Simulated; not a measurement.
Reactions of H4OSiTe, SMILES `O[SiH2][TeH]`.

Calculated with an electronic-structure code (gas phase, PBE0-D4/def2-TZVP geometries, no zero-point term in ΔE). CCSD(T)/CBS adds triple-zeta CCSD(T) − MP2 to the extrapolated MP2 energy (def2 sets, frozen cores). This one scheme is used for every species. DFT in def2-TZVPP. Elements past krypton have def2 core potentials. For Te outer-core shells are correlated without core-valence functions, which leaves a few kJ/mol of doubt a bond. Each species was taken in one conformer, which may not be the lowest.

```json
{"reaction": "`O[SiH2][TeH]` + `N=CS` → `N=C(S)[TeH]` + `O[SiH3]`", "ωB97M-V (kcal/mol)": "23.9", "HF/CBS(def2) (kcal/mol)": "25.7"}
{"reaction": "`O[SiH2][TeH]` + `C#C[SiH2]S` → `C#C[TeH]` + `O[SiH2][SiH2]S`", "ωB97M-V (kcal/mol)": "31.4", "HF/CBS(def2) (kcal/mol)": "34.5"}
{"reaction": "`O[SiH2][TeH]` + `CC[SiH2][SiH2]F` → `CC[SiH2][TeH]` + `O[SiH2][SiH2]F`", "ωB97M-V (kcal/mol)": "1.9", "HF/CBS(def2) (kcal/mol)": "1.2"}
{"reaction": "`O[SiH2][TeH]` + CH₃OH → `OC[SiH2][TeH]` + H₂O", "ωB97M-V (kcal/mol)": "25.8", "HF/CBS(def2) (kcal/mol)": "31.5"}
{"reaction": "`O[SiH2][TeH]` + `CC` → `CC[SiH2][TeH]` + H₂O", "ωB97M-V (kcal/mol)": "22.7", "HF/CBS(def2) (kcal/mol)": "28.2"}
{"reaction": "`O[SiH2][TeH]` + `O[Si](O)(O)S` → `O[Si](O)(O)[TeH]` + `O[SiH2]S`", "ωB97M-V (kcal/mol)": "0.9", "HF/CBS(def2) (kcal/mol)": "1.3"}
```

Give the CCSD(T)/CBS values in the same order. (Best estimate.)

The program gave: 22.6, 31.1, 1.5, 25.3, 21.5, 0.8 kcal/mol.

Largest T1 diagnostic: 0.014, for `N=CS`.

Wall-clock times of runs on species here (3 to 14 atoms): PBE0-D4/def2-TZVPP single point (17 runs), 0.2 to 4.7 s each; PBE0-D4/def2-TZVP vibrational analysis (11 runs), 0.8 s to 3.1 min each. They ran on 2 to 4 threads of various AMD EPYC, Arm Neoverse and Intel Xeon processors (where recorded). Some hosts were shared, so the times are rough. The program was a development build.
